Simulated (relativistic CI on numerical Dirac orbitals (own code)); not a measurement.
## Line list: Electric-dipole lines, Ra XVI

Computed by Dirac-Coulomb-Breit CI, KLI orbitals optimised for each configuration, model QED, unscaled Slater integrals (own radial code, finite nucleus).

Configurations in the expansion (outside the closed core [Kr] 4d10 4f14): 5s2 5p6 5d5, 5s2 5p6 5d4 5f, 5s2 5p5 5d6, 5s2 5p6 5d4 6s, 5s2 5p6 5d4 6p, 5s 5p6 5d6, 5s2 5p6 5d3 5f 6s, 5s2 5p6 5d3 6s 6p, 5s2 5p6 5d4 7s, 5s2 5p6 5d3 6s2, 5s2 5p6 5d2 5f 6s2, 5s2 5p6 5d2 6s2 6p, 5s2 5p6 5d2 6s2 7s, 5p6 5d7, 5p5 5d8. Double excitations out of closed p, d and f shells are left out; levels of such configurations are missing from the list, as are those of other unlisted configurations, and high levels can miss mixing partners.

```tsv
λ vac (Å)	Lower	Upper	A (s⁻¹)	log gf	S velocity/length
118.21	5s2 5p6 5d5 4P_5/2 [1]	5s2 5p6 5d4 5f 4D°_7/2 [198]	2.89e+09	-1.31	0.59
118.63	5s2 5p6 5d5 4P_5/2 [1]	5s2 5p5 5d6 4F°_7/2 [194]	2.70e+09	-1.34	0.91
119.62	5s2 5p6 5d5 4P_5/2 [1]	5s2 5p6 5d4 5f 4G°_7/2 [181]	8.01e+09	-0.86	0.66
120.65	5s2 5p6 5d5 4P_5/2 [1]	5s2 5p5 5d6 2F°_5/2 [170]	1.80e+10	-0.63	0.85
120.73	5s2 5p6 5d5 4P_5/2 [1]	5s2 5p6 5d4 6p 4P°_5/2 [168]	3.63e+10	-0.32	0.84
120.91	5s2 5p6 5d5 4P_5/2 [1]	5s2 5p6 5d4 6p 4D°_7/2 [167]	1.97e+10	-0.46	0.81
121.73	5s2 5p6 5d5 4P_5/2 [1]	5s2 5p6 5d4 5f 4H°_7/2 [157]	1.36e+10	-0.62	0.97
121.90	5s2 5p6 5d5 4P_5/2 [1]	5s2 5p6 5d4 5f 4H°_7/2 [156]	1.24e+10	-0.66	0.80
121.92	5s2 5p6 5d5 4P_5/2 [1]	5s2 5p5 5d6 2P°_3/2 [155]	9.25e+09	-1.08	0.95
122.04	5s2 5p6 5d5 4P_5/2 [1]	5s2 5p6 5d4 5f 4F°_5/2 [152]	5.87e+09	-1.10	0.92
123.12	5s2 5p6 5d5 4P_5/2 [1]	5s2 5p6 5d4 6p 4P°_3/2 [143]	1.59e+10	-0.84	0.84
123.48	5s2 5p6 5d5 6S_5/2 [2]	5s2 5p6 5d4 5f 4D°_7/2 [198]	6.23e+09	-0.94	0.65
125.50	5s2 5p6 5d5 4P_5/2 [1]	5s2 5p6 5d4 6p 6F°_3/2 [126]	1.01e+10	-1.02	0.82
126.75	5s2 5p6 5d5 4G_7/2 [3]	5s2 5p6 5d4 5f 4D°_7/2 [198]	4.82e+09	-1.03	0.55
127.34	5s2 5p6 5d5 6S_5/2 [2]	5s2 5p6 5d4 5f 4H°_7/2 [157]	5.42e+09	-0.98	0.70
127.82	5s2 5p6 5d5 4P_5/2 [1]	5s2 5p6 5d4 5f 4G°_7/2 [109]	9.93e+09	-0.71	0.51
127.90	5s2 5p6 5d5 6S_5/2 [2]	5s2 5p6 5d4 5f 6D°_5/2 [151]	3.38e+09	-1.30	0.55
128.06	5s2 5p6 5d5 4G_11/2 [5]	5s2 5p6 5d4 5f 6G°_11/2 [193]	4.95e+09	-0.84	0.46
128.37	5s2 5p6 5d5 4G_9/2 [6]	5s2 5p6 5d4 5f 4D°_7/2 [198]	6.99e+09	-0.86	0.51
128.74	5s2 5p6 5d5 4G_7/2 [3]	5s2 5p6 5d4 5f 4I°_9/2 [178]	2.54e+09	-1.20	0.58
128.87	5s2 5p6 5d5 4G_9/2 [6]	5s2 5p5 5d6 4F°_7/2 [194]	4.48e+09	-1.05	0.23
129.46	5s2 5p6 5d5 4G_11/2 [5]	5s2 5p6 5d4 5f 4I°_9/2 [178]	2.85e+09	-1.14	0.28
129.70	5s2 5p6 5d5 4G_9/2 [6]	5s2 5p6 5d4 5f 4H°_9/2 [183]	4.00e+09	-1.00	0.57
131.18	5s2 5p6 5d5 4G_7/2 [3]	5s2 5p6 5d4 5f 4F°_5/2 [152]	5.04e+09	-1.11	0.57
131.37	5s2 5p6 5d5 4G_11/2 [5]	5s2 5p5 5d6 4F°_9/2 [160]	5.23e+09	-0.87	0.40
131.78	5s2 5p6 5d5 4G_11/2 [5]	5s2 5p6 5d4 5f 4I°_13/2 [154]	3.13e+09	-0.94	0.56
132.18	5s2 5p6 5d5 4G_9/2 [6]	5s2 5p6 5d4 5f 6H°_11/2 [164]	2.51e+09	-1.10	0.61
132.18	5s2 5p6 5d5 4G_9/2 [6]	5s2 5p5 5d6 2F°_7/2 [163]	4.64e+09	-1.01	0.47
132.36	5s2 5p6 5d5 4G_11/2 [5]	5s2 5p5 5d6 4G°_9/2 [149]	3.32e+09	-1.06	0.30
133.95	5s2 5p6 5d5 4P_5/2 [1]	5s2 5p5 5d6 6P°_3/2 [76]	9.97e+09	-0.97	0.28
134.64	5s2 5p6 5d5 2F_7/2 [9]	5s2 5p5 5d6 2F°_5/2 [162]	5.37e+09	-1.06	0.39
134.85	5s2 5p6 5d5 6S_5/2 [2]	5s2 5p5 5d6 2F°_5/2 [107]	4.45e+09	-1.14	0.21
136.17	5s2 5p6 5d5 4G_7/2 [3]	5s2 5p5 5d6 4G°_7/2 [115]	2.91e+09	-1.19	0.22
539.66	5s2 5p6 5d4 6s 6D_7/2 [42]	5s2 5p6 5d4 6p 4P°_5/2 [168]	1.52e+09	-0.40	0.57
559.65	5s2 5p6 5d4 6s 6D_3/2 [39]	5s2 5p6 5d4 6p 6F°_3/2 [126]	2.84e+09	-0.27	0.55
560.31	5s2 5p6 5d4 6s 4F_9/2 [43]	5s2 5p6 5d4 5f 4H°_7/2 [157]	2.31e+09	-0.06	0.67
563.95	5s2 5p6 5d4 6s 4F_9/2 [43]	5s2 5p6 5d4 5f 4H°_7/2 [156]	1.03e+09	-0.40	0.64
567.84	5s2 5p6 5d4 6s 6D_5/2 [41]	5s2 5p6 5d4 6p 4P°_3/2 [143]	1.91e+09	-0.43	0.58
570.81	5s2 5p6 5d4 6s 6D_5/2 [41]	5s2 5p6 5d4 6p 6F°_5/2 [142]	1.56e+09	-0.34	0.59
572.57	5s2 5p6 5d4 6s 6D_3/2 [39]	5s2 5p6 5d4 6p 4P°_1/2 [117]	4.36e+09	-0.37	0.57
576.66	5s2 5p6 5d4 6s 4P_1/2 [38]	5s2 5p6 5d4 6p 4D°_1/2 [88]	5.18e+09	-0.29	0.55
589.09	5s2 5p6 5d4 6s 4F_9/2 [43]	5s2 5p6 5d4 5f 6G°_9/2 [144]	7.13e+08	-0.43	0.60
593.14	5s2 5p6 5d4 6s 4D_5/2 [46]	5s2 5p6 5d4 6p 4D°_7/2 [167]	7.64e+08	-0.49	0.32
606.09	5s2 5p6 5d4 6s 4D_1/2 [40]	5s2 5p6 5d4 6p 6F°_3/2 [126]	1.36e+09	-0.52	0.44
625.44	5s2 5p6 5d4 6s 4D_3/2 [44]	5s2 5p6 5d4 6p 6F°_5/2 [142]	8.62e+08	-0.52	0.45
```

Terms are leading LS components. Brackets give the number of a level in order of energy, since labels repeat. The list gives strong lines, with weight on those to low levels, among the lowest 200 of 1774 levels, so that lines to higher ones, which can be the strongest, are missing. Levels whose partners in the same complex of configurations lie outside the list can be far off, and so can their lines. Rates are taken at the computed energies, electric ones in the length gauge. A velocity-to-length ratio far from 1 marks an uncertain rate.

At this charge energies of transitions that change n are usually good to better than 1 %, and those within a shell (Δn = 0) to a few per cent. Terms inside the open d or f shell come out 10 to 20 % too wide with unscaled integrals. Levels and lines within the n = 5 or 6 shells can be off by up to 10 % or somewhat more, and those that change n by about 2 %, since core polarisation is missing.

LS names give the leading component of a level, which can be under half, so a name can repeat, a term be missing and a line seem to break the LS rules.

Run time: the calculation behind this took 2 s of wall time on one thread of Arm Neoverse V1. The host was shared, so the time is rough.
